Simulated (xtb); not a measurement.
The xtb input:
```
$ xtb mol.xyz --gfn 2 --chrg 1 --opt vtight --json

# file mol.xyz
4

C     -0.03907222    -0.04460160     0.03094059
H     -0.01309909     1.11671276    -0.01855048
H      0.94650060    -0.50036828    -0.00343419
H     -0.91202290    -0.56529474    -0.01118291
```

### Question
Give the total energy at the end of the optimisation at the level xtb with GFN2-xTB.

### Answer
-3.0194 Eh

### Question
Estimate the HOMO-LUMO gap that GFN2-xTB returns for this input.

### Answer
2.24 eV
